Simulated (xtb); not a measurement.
Sn(Pgl)(OH)3 (C3H6O3Sn), SMILES [OH][Sn]([CH2]C#C)([OH])[OH]. All values are semi-empirical tight-binding results from xtb (GFN2-xTB unless named), good for trends rather than for accurate numbers. The structure is a stationary point at GFN2-xTB. Other conformers were not sampled.

For metal compounds this method's bond lengths and energies can be far off.

Computed properties:
```json
{
 "orbital_gap": "3.36 eV",
 "zero_point_energy": "50.3 kcal/mol",
 "G − E(el) at 298.15 K (modified RRHO)": "26.1 kcal/mol"
}
```
